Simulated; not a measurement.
# Nudged elastic band run: AlBH11NSi3

Input:

```yaml
crystal:
  periodic: [false, false, false]
  atoms:
    - { symbol: "N", position_ang: [-2.269291, -1.095544, -1.993138] }
    - { symbol: Si, position_ang: [-0.79164, -0.112109, -1.743563] }
    - { symbol: B, position_ang: [0.394689, -0.560865, -0.246106] }
    - { symbol: Al, position_ang: [0.3481, -2.309429, 0.725495] }
    - { symbol: Si, position_ang: [1.617894, 0.846064, 0.314831] }
    - { symbol: Si, position_ang: [0.520742, 2.099939, 1.826573] }
    - { symbol: H, position_ang: [-2.005149, -2.113229, -1.991336] }
    - { symbol: H, position_ang: [-2.874194, -1.015626, -1.137377] }
    - { symbol: H, position_ang: [-0.014705, -0.253617, -2.958138] }
    - { symbol: H, position_ang: [-1.255111, 1.256306, -1.665492] }
    - { symbol: H, position_ang: [1.156511, -3.481572, 0.242351] }
    - { symbol: H, position_ang: [-0.503349, -2.480138, 1.95279] }
    - { symbol: H, position_ang: [2.820222, 0.348045, 0.946393] }
    - { symbol: H, position_ang: [2.045919, 1.711641, -0.762015] }
    - { symbol: H, position_ang: [-0.687339, 2.650767, 1.260837] }
    - { symbol: H, position_ang: [0.142665, 1.312037, 2.975689] }
    - { symbol: H, position_ang: [1.335137, 3.197131, 2.292206] }
basis:
  gaussian: { orbitals: STO-3G }
hamiltonian:
  xc: pbe0
  dispersion: d4
neb:
  order_check: false
  images: 7
  f_tol: 0.05
  max_iterations: 56
  final_atoms:
    - { symbol: "N", position_ang: [-2.27131126, -1.0900133, -1.99320563] }
    - { symbol: Si, position_ang: [-0.78469129, -0.11958216, -1.7536814] }
    - { symbol: B, position_ang: [0.39636894, -0.55957989, -0.24934268] }
    - { symbol: Al, position_ang: [0.35450343, -2.30482672, 0.72986939] }
    - { symbol: Si, position_ang: [1.61491499, 0.8517721, 0.31066223] }
    - { symbol: Si, position_ang: [0.51606142, 2.09126337, 1.83291542] }
    - { symbol: H, position_ang: [-2.0225925, -2.11060092, -1.96335161] }
    - { symbol: H, position_ang: [-2.88268747, -0.98082735, -1.14578826] }
    - { symbol: H, position_ang: [-0.00510202, -0.28662537, -2.96458943] }
    - { symbol: H, position_ang: [-1.23567377, 1.25477623, -1.69779661] }
    - { symbol: H, position_ang: [-0.49718048, -2.47392759, 1.95735899] }
    - { symbol: H, position_ang: [1.16570256, -3.47631647, 0.25041032] }
    - { symbol: H, position_ang: [2.82396128, 0.35643189, 0.93150087] }
    - { symbol: H, position_ang: [2.03156071, 1.72540128, -0.76408995] }
    - { symbol: H, position_ang: [-0.69406657, 2.64667898, 1.27587563] }
    - { symbol: H, position_ang: [0.14154893, 1.29108267, 2.9745973] }
    - { symbol: H, position_ang: [1.32978407, 3.18469423, 2.30865542] }
  initial_path:
    images:
      - { positions_ang: [[-2.269291, -1.095544, -1.993138], [-0.79164, -0.112109, -1.743563], [0.394689, -0.560865, -0.246106], [0.3481, -2.309429, 0.725495], [1.617894, 0.846064, 0.314831], [0.520742, 2.099939, 1.826573], [-2.005149, -2.113229, -1.991336], [-2.874194, -1.015626, -1.137377], [-0.014705, -0.253617, -2.958138], [-1.255111, 1.256306, -1.665492], [1.156511, -3.481572, 0.242351], [-0.503349, -2.480138, 1.95279], [2.820222, 0.348045, 0.946393], [2.045919, 1.711641, -0.762015], [-0.687339, 2.650767, 1.260837], [0.142665, 1.312037, 2.975689], [1.335137, 3.197131, 2.292206]] }
      - { positions_ang: [[-2.26399849, -0.96781655, -1.82383842], [-0.75092082, -0.13890589, -1.77902554], [0.44467597, -0.57126449, -0.3020116], [0.42508958, -2.34203226, 0.65997389], [1.60625959, 0.84648332, 0.33260289], [0.42021014, 2.07184184, 1.78969768], [-2.0823149, -1.97191991, -1.75960887], [-2.75459403, -0.75576252, -0.96707575], [-0.0899356, -0.45098189, -2.96997516], [-1.06773823, 1.24274093, -1.8079276], [0.77394354, -3.33335215, 0.57133195], [0.04975049, -2.74365444, 1.43500757], [2.7672418, 0.34835127, 1.01420373], [2.05680052, 1.7253509, -0.72307636], [-0.75985716, 2.60310033, 1.15607735], [0.00143001, 1.25835254, 2.91117091], [1.20505859, 3.17926997, 2.30247334]] }
      - { positions_ang: [[-2.25870599, -0.8400891, -1.65453884], [-0.71020164, -0.16570278, -1.81448808], [0.49466295, -0.58166398, -0.3579172], [0.50207917, -2.37463552, 0.59445277], [1.59462519, 0.84690264, 0.35037479], [0.31967828, 2.04374468, 1.75282236], [-2.1594808, -1.83061083, -1.52788174], [-2.63499405, -0.49589905, -0.7967745], [-0.16516621, -0.64834677, -2.98181232], [-0.88036545, 1.22917586, -1.9503632], [0.39137608, -3.18513231, 0.9003129], [0.60284998, -3.00717089, 0.91722513], [2.71426159, 0.34865755, 1.08201445], [2.06768204, 1.73906081, -0.68413773], [-0.83237533, 2.55543367, 1.0513177], [-0.13980499, 1.20466808, 2.84665283], [1.07498018, 3.16140894, 2.31274068]] }
      - { positions_ang: [[-2.25341348, -0.71236165, -1.48523926], [-0.66948246, -0.19249967, -1.84995062], [0.54464992, -0.59206347, -0.4138228], [0.57906875, -2.40723877, 0.52893166], [1.58299078, 0.84732196, 0.36814668], [0.21914642, 2.01564752, 1.71594703], [-2.23664669, -1.68930174, -1.2961546], [-2.51539408, -0.23603557, -0.62647326], [-0.24039681, -0.84571166, -2.99364948], [-0.69299268, 1.21561079, -2.0927988], [0.00880862, -3.03691246, 1.22929385], [1.15594946, -3.27068733, 0.3994427], [2.66128139, 0.34896382, 1.14982518], [2.07856356, 1.75277071, -0.64519909], [-0.90489349, 2.507767, 0.94655805], [-0.28103998, 1.15098362, 2.78213474], [0.94490176, 3.1435479, 2.32300801]] }
      - { positions_ang: [[-2.24812098, -0.5846342, -1.31593968], [-0.62876327, -0.21929656, -1.88541316], [0.5946369, -0.60246296, -0.4697284], [0.65605834, -2.43984203, 0.46341055], [1.57135638, 0.84774128, 0.38591858], [0.11861455, 1.98755036, 1.67907171], [-2.31381259, -1.54799266, -1.06442747], [-2.3957941, 0.02382791, -0.45617201], [-0.31562741, -1.04307654, -3.00548665], [-0.50561991, 1.20204571, -2.2352344], [-0.37375884, -2.88869262, 1.5582748], [1.70904895, -3.53420377, -0.11833974], [2.60830119, 0.3492701, 1.21763591], [2.08944509, 1.76648062, -0.60626045], [-0.97741166, 2.46010034, 0.84179841], [-0.42227498, 1.09729916, 2.71761666], [0.81482335, 3.12568687, 2.33327535]] }
      - { positions_ang: [[-2.25391855, -0.71097897, -1.48525617], [-0.66774528, -0.19436796, -1.85248022], [0.54506991, -0.5917422, -0.41463197], [0.58066961, -2.4060882, 0.53002526], [1.58224603, 0.84874899, 0.36710449], [0.21797627, 2.01347861, 1.71753264], [-2.24100757, -1.68864472, -1.28915851], [-2.51751745, -0.22733591, -0.62857607], [-0.23799606, -0.85396375, -2.99526234], [-0.68813337, 1.21522834, -2.10087495], [-0.40461425, -2.78500136, 1.65804585], [1.57321235, -3.51973195, -0.02615222], [2.66221621, 0.35106055, 1.14610215], [2.07497399, 1.75621078, -0.64571782], [-0.90657539, 2.506745, 0.95031771], [-0.281319, 1.14574504, 2.78186182], [0.94356353, 3.14043871, 2.32712037]] }
      - { positions_ang: [[-2.25971612, -0.83732375, -1.65457266], [-0.70672728, -0.16943936, -1.81954728], [0.49550292, -0.58102143, -0.35953554], [0.50528089, -2.37233438, 0.59663997], [1.59313568, 0.84975669, 0.3482904], [0.31733799, 2.03940686, 1.75599357], [-2.16820254, -1.82929679, -1.51388954], [-2.63924079, -0.47849972, -0.80098013], [-0.16036472, -0.66485096, -2.98503804], [-0.87064684, 1.22841097, -1.96651551], [-0.43546966, -2.68131011, 1.7578169], [1.43737576, -3.50526012, 0.06603529], [2.71613124, 0.352851, 1.07456839], [2.0605029, 1.74594095, -0.6851752], [-0.83573912, 2.55338966, 1.05883702], [-0.14036302, 1.19419092, 2.84610698], [1.07230371, 3.15519055, 2.32096539]] }
      - { positions_ang: [[-2.26551369, -0.96366852, -1.82388914], [-0.74570928, -0.14451076, -1.78661434], [0.44593593, -0.57030066, -0.30443911], [0.42989216, -2.33858055, 0.66325468], [1.60402534, 0.8507644, 0.32947632], [0.4166997, 2.06533512, 1.79445449], [-2.09539752, -1.96994885, -1.73862058], [-2.76096413, -0.72966354, -0.97338419], [-0.08273337, -0.47573816, -2.97481374], [-1.05316031, 1.2415936, -1.83215606], [-0.46632507, -2.57761885, 1.85758794], [1.30153916, -3.49078829, 0.15822281], [2.77004626, 0.35464144, 1.00303463], [2.04603181, 1.73567111, -0.72463257], [-0.76490284, 2.60003432, 1.16735632], [0.00059295, 1.24263679, 2.91035214], [1.20104389, 3.16994239, 2.3148104]] }
      - { positions_ang: [[-2.27131126, -1.0900133, -1.99320563], [-0.78469129, -0.11958216, -1.7536814], [0.39636894, -0.55957989, -0.24934268], [0.35450343, -2.30482672, 0.72986939], [1.61491499, 0.8517721, 0.31066223], [0.51606142, 2.09126337, 1.83291542], [-2.0225925, -2.11060092, -1.96335161], [-2.88268747, -0.98082735, -1.14578826], [-0.00510202, -0.28662537, -2.96458943], [-1.23567377, 1.25477623, -1.69779661], [-0.49718048, -2.47392759, 1.95735899], [1.16570256, -3.47631647, 0.25041032], [2.82396128, 0.35643189, 0.93150087], [2.03156071, 1.72540128, -0.76408995], [-0.69406657, 2.64667898, 1.27587563], [0.14154893, 1.29108267, 2.9745973], [1.32978407, 3.18469423, 2.30865542]] }
```

Launched with:

```bash
$ dft run input.yaml --threads 1 --pin off --max-ram 2048MiB --backend cpu --events-out ev --progress --plain --runs-dir out
```

Output, in part (warnings, iteration lines):

```
NEB end point (image 0): max|allowed force component| = 4.520e-2 eV/Å (the criterion of neb.relax_end_points is 1.000e-2)
NEB end point (image 8): max|allowed force component| = 3.252e-2 eV/Å (the criterion of neb.relax_end_points is 1.000e-2)
NEB iter   1: max|band force component| = 1.441e2 eV/Å  barrier→ = 55.8646 eV  barrier← = 55.8644 eV  Δτ_max = 0.2000 Å  (202 SCF iters)
NEB iter   2: max|band force component| = 4.668e1 eV/Å  barrier→ = 20.9383 eV  barrier← = 20.9381 eV  Δτ_max = 0.2000 Å  (191 SCF iters)
NEB iter   3: max|band force component| = 2.333e1 eV/Å  barrier→ = 13.4188 eV  barrier← = 13.4186 eV  Δτ_max = 0.2000 Å  (190 SCF iters)
NEB iter   4: max|band force component| = 1.023e1 eV/Å  barrier→ = 9.3066 eV  barrier← = 9.3064 eV  Δτ_max = 0.2000 Å  (181 SCF iters)
NEB iter   5: max|band force component| = 5.486e0 eV/Å  barrier→ = 7.5421 eV  barrier← = 7.5419 eV  Δτ_max = 0.2000 Å  (176 SCF iters)
NEB iter   6: max|band force component| = 4.632e0 eV/Å  barrier→ = 6.8793 eV  barrier← = 6.8791 eV  Δτ_max = 0.2000 Å  (188 SCF iters)
NEB iter   7: max|band force component| = 3.057e0 eV/Å  barrier→ = 6.1779 eV  barrier← = 6.1777 eV  Δτ_max = 0.2000 Å  (189 SCF iters)
NEB iter   8: max|band force component| = 2.787e0 eV/Å  barrier→ = 5.5025 eV  barrier← = 5.5023 eV  Δτ_max = 0.2000 Å  (187 SCF iters)
NEB iter   9: max|band force component| = 2.181e0 eV/Å  barrier→ = 4.7770 eV  barrier← = 4.7768 eV  Δτ_max = 0.1999 Å  (184 SCF iters)
NEB iter  10: max|band force component| = 3.067e0 eV/Å  barrier→ = 5.7650 eV  barrier← = 5.7648 eV  Δτ_max = 0.1006 Å  (195 SCF iters)
NEB iter  11: max|band force component| = 3.274e0 eV/Å  barrier→ = 5.2505 eV  barrier← = 5.2503 eV  Δτ_max = 0.2000 Å  (186 SCF iters)
NEB iter  12: max|band force component| = 2.852e0 eV/Å  barrier→ = 4.4109 eV  barrier← = 4.4107 eV  Δτ_max = 0.2000 Å  (194 SCF iters)
NEB iter  13: max|band force component| = 2.395e0 eV/Å  barrier→ = 4.6031 eV  barrier← = 4.6029 eV  Δτ_max = 0.2000 Å  (182 SCF iters)
NEB iter  14: max|band force component| = 2.574e0 eV/Å  barrier→ = 4.8292 eV  barrier← = 4.8290 eV  Δτ_max = 0.1999 Å  (183 SCF iters)
NEB iter  15: max|band force component| = 2.667e0 eV/Å  barrier→ = 5.1163 eV  barrier← = 5.1161 eV  Δτ_max = 0.1999 Å  (187 SCF iters)
NEB iter  16: max|band force component| = 3.311e0 eV/Å  barrier→ = 5.2075 eV  barrier← = 5.2073 eV  Δτ_max = 0.2000 Å  (188 SCF iters)
NEB iter  17: max|band force component| = 3.362e0 eV/Å  barrier→ = 4.7871 eV  barrier← = 4.7869 eV  Δτ_max = 0.2000 Å  (187 SCF iters)
NEB iter  18: max|band force component| = 2.987e0 eV/Å  barrier→ = 4.2065 eV  barrier← = 4.2063 eV  Δτ_max = 0.2000 Å  (181 SCF iters)
NEB iter  19: max|band force component| = 5.116e0 eV/Å  barrier→ = 4.3926 eV  barrier← = 4.3924 eV  Δτ_max = 0.1004 Å  (179 SCF iters)
NEB iter  20: max|band force component| = 2.616e0 eV/Å  barrier→ = 3.7973 eV  barrier← = 3.7971 eV  Δτ_max = 0.2000 Å  (183 SCF iters)
NEB iter  21: max|band force component| = 2.056e0 eV/Å  barrier→ = 3.7500 eV  barrier← = 3.7498 eV  Δτ_max = 0.1991 Å  (185 SCF iters)
NEB iter  22: max|band force component| = 1.989e0 eV/Å  barrier→ = 3.6786 eV  barrier← = 3.6784 eV  Δτ_max = 0.2000 Å  (181 SCF iters)
NEB iter  23: max|band force component| = 1.354e0 eV/Å  barrier→ = 3.5006 eV  barrier← = 3.5004 eV  Δτ_max = 0.2000 Å  (187 SCF iters)
NEB iter  24: max|band force component| = 1.079e0 eV/Å  barrier→ = 3.4703 eV  barrier← = 3.4701 eV  Δτ_max = 0.2000 Å  (181 SCF iters)
NEB iter  25: max|band force component| = 1.458e0 eV/Å  barrier→ = 3.5375 eV  barrier← = 3.5373 eV  Δτ_max = 0.2000 Å  (182 SCF iters)
NEB iter  26: max|band force component| = 2.542e0 eV/Å  barrier→ = 3.6204 eV  barrier← = 3.6202 eV  Δτ_max = 0.2000 Å  (172 SCF iters)
NEB iter  27: max|band force component| = 2.703e0 eV/Å  barrier→ = 3.7492 eV  barrier← = 3.7490 eV  Δτ_max = 0.2000 Å  (180 SCF iters)
NEB iter  28: max|band force component| = 2.037e0 eV/Å  barrier→ = 3.5807 eV  barrier← = 3.5805 eV  Δτ_max = 0.1953 Å  (166 SCF iters)
NEB iter  29: max|band force component| = 1.765e0 eV/Å  barrier→ = 3.4687 eV  barrier← = 3.4685 eV  Δτ_max = 0.1489 Å  (183 SCF iters)
NEB iter  30: max|band force component| = 1.786e0 eV/Å  barrier→ = 3.4473 eV  barrier← = 3.4471 eV  Δτ_max = 0.1930 Å  (181 SCF iters)
NEB iter  31: max|band force component| = 1.558e0 eV/Å  barrier→ = 3.4765 eV  barrier← = 3.4763 eV  Δτ_max = 0.2000 Å  (182 SCF iters)
NEB iter  32: max|band force component| = 9.040e-1 eV/Å  barrier→ = 4.1497 eV  barrier← = 4.1495 eV  Δτ_max = 0.2000 Å  (184 SCF iters)
NEB iter  33: max|band force component| = 2.052e0 eV/Å  barrier→ = 5.5313 eV  barrier← = 5.5311 eV  Δτ_max = 0.1009 Å  (182 SCF iters)
NEB iter  34: max|band force component| = 2.707e0 eV/Å  barrier→ = 5.3822 eV  barrier← = 5.3820 eV  Δτ_max = 0.2000 Å  (174 SCF iters)
NEB iter  35: max|band force component| = 2.717e0 eV/Å  barrier→ = 4.5397 eV  barrier← = 4.5395 eV  Δτ_max = 0.2000 Å  (170 SCF iters)
NEB iter  36: max|band force component| = 2.379e0 eV/Å  barrier→ = 3.5976 eV  barrier← = 3.5974 eV  Δτ_max = 0.2000 Å  (179 SCF iters)
NEB iter  37: max|band force component| = 2.330e0 eV/Å  barrier→ = 2.9195 eV  barrier← = 2.9193 eV  Δτ_max = 0.2000 Å  (167 SCF iters)
NEB iter  38: max|band force component| = 3.289e0 eV/Å  barrier→ = 2.5633 eV  barrier← = 2.5631 eV  Δτ_max = 0.0999 Å  (172 SCF iters)
NEB iter  39: max|band force component| = 2.395e0 eV/Å  barrier→ = 2.0155 eV  barrier← = 2.0153 eV  Δτ_max = 0.1991 Å  (180 SCF iters)
NEB iter  40: max|band force component| = 2.170e0 eV/Å  barrier→ = 1.4161 eV  barrier← = 1.4159 eV  Δτ_max = 0.1985 Å  (179 SCF iters)
NEB iter  41: max|band force component| = 2.050e0 eV/Å  barrier→ = 0.8495 eV  barrier← = 0.8493 eV  Δτ_max = 0.2000 Å  (175 SCF iters)
NEB iter  42: max|band force component| = 1.868e0 eV/Å  barrier→ = 0.6271 eV  barrier← = 0.6269 eV  Δτ_max = 0.2000 Å  (171 SCF iters)
NEB iter  43: max|band force component| = 1.671e0 eV/Å  barrier→ = 0.6327 eV  barrier← = 0.6325 eV  Δτ_max = 0.2000 Å  (169 SCF iters)
NEB iter  44: max|band force component| = 1.963e0 eV/Å  barrier→ = 0.7380 eV  barrier← = 0.7378 eV  Δτ_max = 0.2000 Å  (159 SCF iters)
NEB iter  45: max|band force component| = 1.776e0 eV/Å  barrier→ = 0.8748 eV  barrier← = 0.8746 eV  Δτ_max = 0.2000 Å  (160 SCF iters)
NEB iter  46: max|band force component| = 2.128e0 eV/Å  barrier→ = 0.9857 eV  barrier← = 0.9855 eV  Δτ_max = 0.2000 Å  (177 SCF iters)
NEB iter  47: max|band force component| = 2.692e0 eV/Å  barrier→ = 1.0086 eV  barrier← = 1.0084 eV  Δτ_max = 0.2000 Å  (178 SCF iters)
NEB iter  48: max|band force component| = 2.437e0 eV/Å  barrier→ = 0.9961 eV  barrier← = 0.9959 eV  Δτ_max = 0.2000 Å  (178 SCF iters)
NEB iter  49: max|band force component| = 1.718e0 eV/Å  barrier→ = 0.8626 eV  barrier← = 0.8624 eV  Δτ_max = 0.1990 Å  (176 SCF iters)
NEB iter  50: max|band force component| = 1.428e0 eV/Å  barrier→ = 0.7910 eV  barrier← = 0.7908 eV  Δτ_max = 0.1995 Å  (181 SCF iters)
NEB iter  51: max|band force component| = 1.408e0 eV/Å  barrier→ = 0.7083 eV  barrier← = 0.7081 eV  Δτ_max = 0.1998 Å  (180 SCF iters)
NEB iter  52: max|band force component| = 1.320e0 eV/Å  barrier→ = 0.6075 eV  barrier← = 0.6073 eV  Δτ_max = 0.2000 Å  (179 SCF iters)
NEB iter  53: max|band force component| = 1.382e0 eV/Å  barrier→ = 0.5496 eV  barrier← = 0.5494 eV  Δτ_max = 0.2000 Å  (178 SCF iters)
NEB iter  54: max|band force component| = 1.495e0 eV/Å  barrier→ = 0.5724 eV  barrier← = 0.5722 eV  Δτ_max = 0.1999 Å  (179 SCF iters)
NEB iter  55: max|band force component| = 1.541e0 eV/Å  barrier→ = 0.6635 eV  barrier← = 0.6633 eV  Δτ_max = 0.2000 Å  (181 SCF iters)
NEB iter  56: max|band force component| = 1.535e0 eV/Å  barrier→ = 0.6691 eV  barrier← = 0.6689 eV  Δτ_max = 0.2000 Å  (182 SCF iters)
Error: NEB band did not converge after 56 iterations: max|band force component| = 1.54e0 eV/Å (threshold 5.0e-2); raise `neb.max_iterations` in a new run, which can start from the last band evaluated (`neb.initial_path`, with `crystal.atoms` and `neb.final_atoms` set to its first and last images), …
```

It did not converge within its limit. The band didn't meet its force threshold, so its energies are provisional: the largest band force was still 1.54 eV/Å, and over the last iterations the top moved between 0.57 and 0.67 eV. Neighbouring images lie up to 3.1 Å apart, so the band is torn or far too coarse. Limits of this set-up: minimal basis.

Final band (atoms are numbered from 1 in the order of the input):

```json
{"image": "0", "path coordinate (Å)": "0.00", "energy (eV)": "0.00", "dihedral Si2–B3–Al4–H11 (°)": "88"}
{"image": "1", "path coordinate (Å)": "3.08", "energy (eV)": "0.19", "dihedral Si2–B3–Al4–H11 (°)": "51"}
{"image": "2", "path coordinate (Å)": "6.21", "energy (eV)": "0.26", "dihedral Si2–B3–Al4–H11 (°)": "-125"}
{"image": "3", "path coordinate (Å)": "9.27", "energy (eV)": "0.67", "dihedral Si2–B3–Al4–H11 (°)": "-108"}
{"image": "4", "path coordinate (Å)": "11.93", "energy (eV)": "0.32", "dihedral Si2–B3–Al4–H11 (°)": "174"}
{"image": "5", "path coordinate (Å)": "14.59", "energy (eV)": "0.01", "dihedral Si2–B3–Al4–H11 (°)": "97"}
{"image": "6", "path coordinate (Å)": "17.26", "energy (eV)": "0.23", "dihedral Si2–B3–Al4–H11 (°)": "24"}
{"image": "7", "path coordinate (Å)": "19.92", "energy (eV)": "0.04", "dihedral Si2–B3–Al4–H11 (°)": "-70"}
{"image": "8", "path coordinate (Å)": "22.59", "energy (eV)": "0.00", "dihedral Si2–B3–Al4–H11 (°)": "-92"}
```

Time of the run: 17 min on 1 thread of Intel(R) Xeon(R) 6975P-C (Granite Rapids), on a shared host, peak memory 0.18 GiB.
